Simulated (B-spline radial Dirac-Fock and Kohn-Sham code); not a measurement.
**EELS cross sections of the Fl M4 (3d3/2) edge**

System: the free flerovium atom in the configuration [Rn] 5f14 6d10 7s2 7p2 (predicted ground configuration). Model: the first Born approximation with generalised oscillator strengths from a Dirac-Hartree-Slater potential (longitudinal and transverse terms; continuum final states only, so no white lines or fine structure). Program: an atomic code on a B-spline grid. The edge is taken at 6988.7 eV (orbital energy of the model).

Edge shape dσ/dE in barn per eV:

```
E − edge (eV)  80 kV, 5 mrad  100 kV, 5 mrad  120 kV, 100 mrad
            1       4.47e-05        5.67e-05           0.00887
            3       7.02e-05        8.95e-05            0.0133
            6       0.000167        0.000215            0.0286
           10       0.000479        0.000622            0.0768
           15       0.000915         0.00119             0.144
           20        0.00104         0.00136             0.163
           30        0.00106         0.00138             0.166
           40        0.00107         0.00140             0.169
           50        0.00108         0.00141             0.171
           65        0.00108         0.00140             0.174
           80        0.00107         0.00139             0.175
          100        0.00106         0.00137             0.172
          125        0.00104         0.00135             0.170
          150        0.00101         0.00132             0.167
          200       0.000979         0.00127             0.163
          250       0.000942         0.00122             0.158
          300       0.000908         0.00118             0.154
```

For the first setting the maximum lies 50 eV above the edge, a delayed edge: the centrifugal barrier keeps slow electrons of high angular momentum away from the core. The intensity 300 eV above the edge is 84 % of the maximum.

Values without a named source are computed, but for edge energies of neutral atoms, which are taken from tables.
